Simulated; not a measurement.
The gradient vanishes at this geometry of SF5 (point group C2v).

```xyz
6

S      0.0445     0.0000     0.0000
F      0.0343     0.0000     1.6632
F      0.0343     0.0000    -1.6632
F      1.8769     0.0001     0.0000
F     -0.9950     1.2317     0.0000
F     -0.9950    -1.2317     0.0000
```
Charge 0, spin multiplicity 2.

Minimum or saddle, according to PBE-D3(BJ)/def2-TZVP, unrestricted?

First-order saddle, 295i cm⁻¹. Modes (cm⁻¹): 295i, 217, 239, 243, 294, 381, 427, 479, 560, 711, 718, 732. The lowest imaginary mode moves mainly F4, F5, F6, S1. Stepping along it and relaxing lowers the energy by 20.6 kcal/mol: the bonds are kept, in a shape that is square pyramidal (that point against this one: F–S 1.57/1.64 against 1.61/1.66/1.83 Å; sorted bond angles differing by up to 46°), and the point group is then C4v (minimum). The finite-difference Hessian keeps the D3 coordination weights fixed. At the final point <S²> = 0.75.
